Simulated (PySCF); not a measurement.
Symmetry of computed structures. Computed, not measured: PySCF, PBE0-D3(BJ)/def2-SVP geometry optimisation, gas phase, def2 core potentials past Kr. The symmetry is that of the one conformer found, every atom within 0.08 Å of its image; none is proved a minimum here. Atoms past krypton carry def2 core potentials.

`C#[N]->[Ru+2]1234(<-[C-]#[O+])(<-[C-]#[O+])<-[cH]5[cH]->1[cH]->2[cH-]->3[cH]->45` ([RuCp(CO)2(NCH)]+): symmetry, top, dipole?

Cs; near-prolate asymmetric top; symmetry number 1; 2 operations, which sort the 18 atoms into 12 sets; dipole about the centre of mass 4.51 D; A, B, C = 981.3, 767.4, 760.3 MHz.

What symmetry has `[CH3:1][P:2]([CH3:3])[GeH3:4]` with H–C1–P2–C3 50° (nearest H), H–C3–P2–C1 -50° (nearest H), H–Ge4–P2–C1 50° (nearest H)?

Cs; asymmetric top; symmetry number 1; 2 operations, which sort the 13 atoms into 8 sets; dipole 1.28 D, in the ac plane, which is the mirror; A, B, C = 5325, 1983, 1676 MHz; heavy atoms equivalent by symmetry: C1/C3.

`[I][Ti]([I])([I])[I]`: symmetry, top, dipole?

Td; spherical top; symmetry number 12; 24 operations, which sort the 5 atoms into 2 sets; dipole forbidden by symmetry (computed 0.02 D); A, B, C = 235.4, 234.5, 233.7 MHz.

Cost: 3 timed runs behind this (PBE0-D3(BJ)/def2-SVP geometry optimisation; inputs of 5 to 18 atoms) took 43 s to 5.3 min of wall time each, on one thread of Arm Neoverse N1 or Arm Neoverse V2. The hosts were shared with other jobs, which can slow a run.
